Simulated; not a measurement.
Values are calculated unless marked as measured or tabulated.
Cf XIV, 85 electrons, occupied as [Hg] 5f3 6p2. Level of theory: Dirac Kohn-Sham, relativistic LDA (MacDonald-Vosko exchange, VWN5 correlation), spin-unpolarised, spherical densities, finite nucleus; open shells fill j = l - 1/2 first; Fermi nuclear charge, rms radius 5.84 fm (estimated from 0.836 A^(1/3) + 0.57 fm) (a radial shooting solver on a logarithmic mesh with Libxc functionals).

X-ray form factor f0, the Fourier transform of the density (f0(0) = 85):

sin(theta)/lambda (1/angstrom)  f0 (electrons)
0.05                                    84.579
0.1                                     83.348
0.15                                    81.393
0.2                                     78.846
0.25                                    75.861
0.3                                     72.601
0.4                                     65.833
0.5                                     59.424
0.6                                     53.786
0.8                                     44.896
1                                       38.320
1.25                                    32.004
1.5                                     26.966
2                                       19.629

The calculation behind this needed 0.2 s on one thread (processor not recorded).
